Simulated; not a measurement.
Results of a calculation; reference values are marked as such.
The nuclear charge of the lawrencium ion Lr2+ is varied continuously with 101 electrons held in [Rn] 5f14 7s1. Level of theory: non-relativistic Kohn-Sham, BLYP, spin-polarised, spherical densities, point nucleus; open shells are filled with parallel spins first (spin-orbit coupling, left out, can overturn this in heavy ions); relativity is left out, which matters for an element this heavy (a radial shooting solver on a logarithmic mesh with Libxc functionals). By the Hellmann-Feynman theorem dE/dZ = E(electron-nucleus)/Z, the electronic potential at the nucleus.

Z,E (hartree),E(electron-nucleus)/Z (hartree),HOMO,e(HOMO) (eV),<r> HOMO (bohr)
102.6,-33254.9669,-768.924,7s,-12.507,3.695
102.8,-33408.9470,-770.878,7s,-14.037,3.596
103,-33563.3179,-772.830,7s,-15.614,3.506
103.2,-33718.0791,-774.782,7s,-17.237,3.423
103.4,-33873.2306,-776.732,7s,-18.902,3.347
103.6,-34028.7719,-778.681,7s,-20.611,3.276
103.8,-34184.7029,-780.629,7s,-22.360,3.209
104,-34341.0234,-782.576,7s,-24.150,3.147

The central difference of E at Z = 103 is -772.830 hartree, to compare with the third column; the second derivative is -9.76 hartree.

Time and hardware: 8 timed runs behind this took 0.27 to 0.28 s of wall time each (median 0.27 s), on one thread (processor not recorded).
